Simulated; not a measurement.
The gradient vanishes at this geometry of F2H4Si3 (point group Cs).

```xyz
9

F     -1.7685    -1.4994    -0.3006
Si     2.1281    -0.5142    -0.2669
F      0.6013     2.2667     0.5785
Si     0.4436     0.7227     0.1694
Si    -1.7862     0.0458     0.1193
H      3.5384    -0.0765    -0.2326
H      1.8508    -1.9182    -0.6306
H     -2.4339     0.1703     1.4482
H     -2.5736     0.8027    -0.8848
```
Charge 0, spin multiplicity 1.

Q: Is this stationary point a minimum or a saddle point for PBE0/def2-TZVP, restricted? Give the evidence from the Hessian.

A: First-order saddle, 135i cm⁻¹. Harmonic wavenumbers (cm⁻¹): 135i, 43, 68, 178, 215, 280 (the lowest ones). The lowest imaginary mode moves mainly H7. Stepping along it and relaxing lowers the energy by 0.97 kcal/mol: the bonds are kept (that point against this one: another conformation, F–Si–Si–Si torsions 29° against 0°), and the point group is then C1 (minimum). Another start of this set ends 19.0 kcal/mol lower than the final point (F[Si]1(F)[SiH2][SiH2]1; C2v).
